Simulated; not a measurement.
Gas-phase electronic energies from the program, PBE0-D4/def2-TZVP geometries. CCSD(T)/CBS is the MP2 limit (def2-TZVPP, def2-QZVPP) plus CCSD(T) − MP2 in def2-TZVPP, frozen cores. Functionals use def2-TZVPP. B3LYP here is the variant with VWN-RPA as its local correlation; programs differ in this. Each species was taken in one conformer, which may not be the lowest.

`OCSC[SiH3]` + `OB[SiH3]` → `[SiH3]BOC[SiH3]` + `OCS`  (substitution at a C–S bond)

```tsv
level	ΔE (kJ/mol)	difference from CCSD(T)/CBS
PBE-D4	74.6	-2.4
r2SCAN-D4	75.6	-1.4
PBE0-D4	75.9	-1.1
B3LYP-D4	70.8	-6.2
ωB97X-V	71.8	-5.2
ωB97M-V	74.1	-2.9
B2PLYP	72.6	-4.4
PBE	72.3	-4.7
r2SCAN	75.2	-1.8
PBE0	74.0	-3.0
B3LYP	67.0	-10.0
HF/def2-TZVPP	65.7	-11.3
MP2/def2-TZVPP	83.6	6.6
SCS-MP2/def2-TZVPP	76.5	-0.5
CCSD/def2-TZVPP	71.4	-5.6
CCSD(T)/def2-TZVPP	73.2	-3.8
HF/def2-QZVPP	64.8	-12.2
MP2/def2-QZVPP	85.5	8.5
SCS-MP2/def2-QZVPP	78.6	1.6
HF/CBS(def2)	64.7	-12.3
MP2/CBS(def2)	87.5	10.5
CCSD/CBS(def2)	75.2	-1.8
CCSD(T)/CBS	77.0	0
```

Largest T1 diagnostic among the species: 0.015.

In def2-TZVPP, CCSD(T) changes the Hartree–Fock value by +7.5 kJ/mol (the triples alone add +1.8 kJ/mol) and MP2 changes it by +18.0 kJ/mol. The D4 term adds +3.8 kJ/mol with B3LYP and +2.0 kJ/mol with PBE0; it sums over pairs of atoms, weighted by their polarisabilities, and B3LYP, whose exchange is more repulsive, gets the larger term.

CCSD(T)/CBS has its own doubt, a few kJ/mol and more with outer-core shells, so smaller differences from it don't rank the levels.

Wall times of runs on species here (7 to 14 atoms): PBE-D4/def2-TZVPP single point (4 runs), 1.1 to 4 s each; r2SCAN-D4/def2-TZVPP single point (4 runs), 1.9 to 7.5 s each; MP2/def2-QZVPP single point (4 runs), 7.5 to 46 s each; CCSD(T)/def2-TZVPP single point (4 runs), 12 s to 18 min each. They ran on 2 to 4 threads of Arm Neoverse V1 or Intel Xeon Platinum 8488C. The hosts were shared, so the times are rough. The program was a development build.
